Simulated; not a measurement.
Kr2+, configuration [Ar] 3d9.75 4s2 4p4 4f0.25 (fractional occupations, a model configuration).

Method: Dirac Kohn-Sham, LDA (Slater exchange, Perdew-Wang correlation), spin-unpolarised, spherical densities, finite nucleus; open shells fill j = l - 1/2 first; Fermi nuclear charge, rms radius 4.1884 fm; computed with a radial shooting solver on a logarithmic mesh with Libxc functionals.

Energy parts (eV):
total: -75773.629
kinetic: 77792.198
electron-nucleus: -182174.377
Hartree: 31113.180
exchange-correlation: -2504.630

Orbitals (lengths in bohr, moments of r in powers of bohr):
| orbital | occ. | eigenvalue (eV) | <r^2> |
|---|---|---|---|
| 1s1/2 | 2 | -14162.88 | 0.002324 |
| 2s1/2 | 2 | -1893.635 | 0.03976 |
| 2p1/2 | 2 | -1715.989 | 0.03043 |
| 2p3/2 | 4 | -1662.262 | 0.03187 |
| 3s1/2 | 2 | -294.2990 | 0.3230 |
| 3p1/2 | 2 | -231.5237 | 0.3318 |
| 3p3/2 | 4 | -223.5429 | 0.3448 |
| 3d3/2 | 4 | -113.6883 | 0.3699 |
| 3d5/2 | 5.75 | -112.3637 | 0.3750 |
| 4s1/2 | 2 | -49.0114 | 2.479 |
| 4p1/2 | 2 | -34.1332 | 3.231 |
| 4p3/2 | 2 | -33.2663 | 3.347 |
| 4d3/2 | 0 | -13.8435 | 7.919 |
| 4d5/2 | 0 | -13.7783 | 7.994 |
| 4f5/2 | 0.25 | -5.1072 | 48.22 |
| 4f7/2 | 0 | -5.1071 | 48.23 |
| 5s1/2 | 0 | -13.7608 | 15.54 |

The highest occupied level is 4f5/2 at -5.107 eV. The configuration is held as typed, so some empty levels lie below it. Summed over all electrons, <r^2> = 36.77 bohr^2, which gives a Langevin (diamagnetic) susceptibility term of -29.1 x 10^-6 cm^3/mol. The electron density at the nucleus is 4.919e+04 e/bohr^3.

Run time: the run behind this took 0.13 s of wall time on one thread (processor not recorded).
